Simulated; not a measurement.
One change: `CC[CH2][SnH3]` becomes `CC[CH2][SbH2]`.

PBE0-D4/def2-TZVP geometries, multiplicity 1. Each molecule was computed in one conformer, which needn't be the lowest.

Elements past krypton have def2 core potentials.  Spin–orbit coupling is left out; it splits and shifts lone-pair levels of the heavy atoms by tenths of an eV.

```
                                        property  `CC[CH2][SnH3]`
  size of the dipole moment (PBE/def2-TZVPP) / D             1.03
           HOMO energy (ωB97M-V/def2-TZVPP) / eV            -9.97
              LUMO energy (PBE0/def2-TZVPP) / eV             0.35
           LUMO energy (ωB97M-V/def2-TZVPP) / eV             1.63
            HOMO–LUMO gap (PBE0/def2-TZVPP) / eV             8.16
size of the dipole moment (B3LYP/def2-TZVPP) / D             1.00
```

Problem. What does the change do to each property? (Estimate.)

Solution. The calculation gave: 
```tsv
property	`CC[CH2][SbH2]`	shift
size of the dipole moment (PBE/def2-TZVPP) / D	0.91	-0.12
HOMO energy (ωB97M-V/def2-TZVPP) / eV	-8.98	0.99
LUMO energy (PBE0/def2-TZVPP) / eV	-0.17	-0.52
LUMO energy (ωB97M-V/def2-TZVPP) / eV	1.39	-0.24
HOMO–LUMO gap (PBE0/def2-TZVPP) / eV	6.72	-1.44
size of the dipole moment (B3LYP/def2-TZVPP) / D	0.86	-0.14
```

With PBE0 the HOMO rises by 0.93 eV and the LUMO falls by 0.52 eV, so the gap narrows by about 1.45 eV. PBE moves the HOMO by 0.80 eV and ωB97M-V by 0.99 eV. Dipoles are sizes alone; their direction can turn.

B3LYP here is the variant with VWN-RPA as its local correlation; programs differ in this.

Positive LUMOs are unbound, so they and the gaps depend on the basis.

Wall times of runs on species here (13 to 14 atoms): PBE0-D4/def2-TZVPP single point (2 runs), 3.6 to 4 s each; wB97M-V/def2-TZVPP single point (2 runs), 14 to 15 s each; PBE0-D4/def2-TZVP relaxation (2 runs), 22 to 28 s each. They ran on 4 threads of Arm Neoverse V1 or Intel Xeon Platinum 8259CL. The hosts were shared, and the program was a development build.
